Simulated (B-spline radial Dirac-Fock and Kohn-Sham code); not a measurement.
Binding energies of Bk³¹⁺ at several levels of theory

System: the Bk³¹⁺ ion, 1s2 2s2 2p6 3s2 3p6 3d10 4s2 4p6 4d10 4f14 5s2 5p4.

The density-functional columns are spherical, spin-unpolarised Dirac-Kohn-Sham results without Breit or QED terms: −ε is minus the orbital energy of the initial state and ΔSCF the difference of two total energies. The reference in the last column comes from Dirac-Fock energy differences between relaxed states, corrected for Breit and QED terms. All numbers are from a B-spline atomic structure program, in eV; a selection of levels is shown. The Kohn-Sham columns are given as differences from the reference. For the 1s level of heavy atoms much of the gap between ΔSCF and the reference is the Breit and QED part, -888.6 eV here; for other levels the error of the functional can be larger.

```csv
level,LDA −ε − DF,LDA ΔSCF − DF,Dirac-Fock
K,+31.7,+891.2,132499.2
L1,-200.4,-20.3,26208.9
L2,-116.1,+117.2,25314.8
L3,-170.8,+7.3,20376.4
M1,-136.7,-71.9,7476.0
M2,-109.1,-39.4,7071.1
M3,-112.1,-51.7,5904.5
M4,-86.3,-15.7,5278.8
M5,-90.1,-22.5,5052.0
N1,-83.6,-48.7,2643.8
N2,-71.2,-36.1,2456.8
N4,-53.6,-20.9,1841.5
N5,-53.5,-21.6,1783.0
N6,-33.7,-0.1,1397.3
N7,-34.3,-1.1,1381.6
O1,-18.9,+1.3,1205.9
"O2,3",-14.0,+4.7,1058.2
```

Values without a named source are computed, but for edge energies of neutral atoms, which are taken from tables.
